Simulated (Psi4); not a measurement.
Input for Psi4:
```
memory 2 GB

molecule {
1 1
  C     0.00000000    0.00000000    0.00000000
  H    -0.02919909    1.10223453   -0.00753304
  H     0.96917603   -0.52580274    0.00772045
  H    -0.93997694   -0.57643180   -0.00018741
}

set basis 6-31g**

energy('tpss')
print_variables()
```

Problem. What does this run give for the total energy, nuclear repulsion energy, number of basis functions?

Solution. 
```
Item                              Result
-------------------------  -------------
total energy               -39.490177 Ha
nuclear repulsion energy       9.4697 Eh
number of basis functions             30
```
